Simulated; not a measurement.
Bh12+, 95 electrons, occupied as [Rn] 5f9 (the NIST ground configuration). Calculated with a radial shooting solver on a logarithmic mesh with Libxc functionals: scalar-relativistic Kohn-Sham, PBE, spin-polarised, spherical densities, finite nucleus; open shells are filled with parallel spins first (spin-orbit coupling, left out, can overturn this in heavy ions); Fermi nuclear charge, rms radius 5.97 fm (estimated from 0.836 A^(1/3) + 0.57 fm).

Normalised radial functions P(r) = r R(r), r in bohr:

```
   r/bohr * 6s up, o 5f up (the largest magnitude, 1.3, reaches the edge; | marks zero, & curves that meet)
0.0004698                             o *
0.0007179                             o *
 0.001097                             o  *
 0.001676                             o  *
 0.002582                             o   *
 0.003946                             o   *
 0.006029                             o  *
 0.009213                             o*
  0.01408                           * o
  0.02151                        *    o
  0.03287                        *    |o
  0.05063                             |*o
  0.07737                             |    o  *
   0.1182                             | *        o
   0.1807                  *          |              o
   0.2761                             *      o
   0.4218               o             |              *
   0.6446  o                 *        |
   0.9929   *       o                 |
    1.517                   *    o    |
    2.318                            *o
    3.543                             &
```

6s up: eigenvalue -296.69 eV, 5 radial nodes at r = 0.0113, 0.0488, 0.127, 0.275, 0.573 bohr, <r> = 0.976 bohr, 90 % of the charge inside 1.36 bohr. 5f up: eigenvalue -248.84 eV, 1 radial node at r = 0.324 bohr, <r> = 0.748 bohr, 90 % of the charge inside 1.11 bohr.

Time and hardware: the run behind this took 0.31 s of wall time on one thread (processor not recorded).
